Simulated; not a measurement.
Task: These are the eigenvalues of the occupied orbitals of an atom or ion with whole-number occupations (eV). Method: Dirac Kohn-Sham, PBE, spin-unpolarised, spherical densities, finite nucleus; Fermi nuclear charge, rms radius of each element as measured or else 0.836 A^(1/3) + 0.57 fm; computed with a radial shooting solver on a logarithmic mesh with Libxc functionals.

| orbital | eigenvalue |
|---|---|
| 1s1/2 | -165124.4 |
| 2s1/2 | -32679.61 |
| 2p1/2 | -31748.78 |
| 2p3/2 | -23778.09 |
| 3s1/2 | -8616.490 |
| 3p1/2 | -8171.062 |
| 3p3/2 | -6268.436 |
| 3d3/2 | -5570.185 |
| 3d5/2 | -5223.333 |
| 4s1/2 | -2381.936 |
| 4p1/2 | -2168.776 |
| 4p3/2 | -1639.021 |
| 4d3/2 | -1305.286 |
| 4d5/2 | -1214.984 |
| 4f5/2 | -775.6250 |
| 4f7/2 | -749.7139 |
| 5s1/2 | -583.1561 |
| 5p1/2 | -491.3409 |
| 5p3/2 | -346.9959 |
| 5d3/2 | -212.9982 |
| 5d5/2 | -192.0238 |
| 6s1/2 | -98.2172 |
| 6p1/2 | -68.4680 |
| 6p3/2 | -43.3777 |
| 5f5/2 | -39.6719 |
| 5f7/2 | -35.9739 |
| 7s1/2 | -13.9303 |
| 6d3/2 | -12.3941 |

Which element is it, and in what charge state? The configuration may be excited. Open shells, if any, fill j = l - 1/2 first.

Result: Z = 106, seaborgium, charge +1: Sg+ in [Rn] 5f14 6d3 7s2. The list shows which subshells hold electrons but not how many an open one holds; the 1s level, -6068.2 hartree, gives Z - s = 110.2 by -(Z - s)^2/2, which with screening and relativity narrows Z to a few neighbours, and the depths of the outer levels then fix element, charge and occupations together.

Time and hardware: the calculation behind this took 0.31 s on one thread (processor not recorded).
